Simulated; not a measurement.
The gradient vanishes at this geometry of C3H12Si2 (drawn as CC(C)([SiH3])[SiH3]).

```xyz
17

C     -0.1839    -0.7803     1.4157
C     -0.0126     0.0522     0.1248
C     -0.1376     1.5590     0.4455
Si     1.6806    -0.3185    -0.6877
Si    -1.3688    -0.4346    -1.1127
H     -1.1650    -0.5859     1.8812
H      0.5872    -0.5221     2.1605
H     -0.1112    -1.8624     1.2314
H      0.6353     1.8781     1.1644
H     -1.1176     1.7839     0.8992
H     -0.0322     2.1898    -0.4496
H      2.4867     0.9378    -0.8133
H      2.4540    -1.2991     0.1397
H      1.5288    -0.9013    -2.0608
H     -1.2863    -1.8927    -1.4442
H     -2.7174    -0.1580    -0.5147
H     -1.2401     0.3542    -2.3792
```
Charge 0, spin multiplicity 1.

Question: Minimum or saddle, according to PBE/def2-TZVP, restricted?

Answer: First-order saddle, 135i cm⁻¹. Harmonic wavenumbers (cm⁻¹): 135i, 161, 184, 197, 238, 238 (the lowest ones). The lowest imaginary mode moves mainly H13, H12, H14. Stepping along it and relaxing lowers the energy by 1.89 kcal/mol: the bonds are kept (that point against this one: another conformation, H–Si–C–Si torsions 60/61/180° against 1/60/119/121/180°), and the point group is then C2v (minimum).
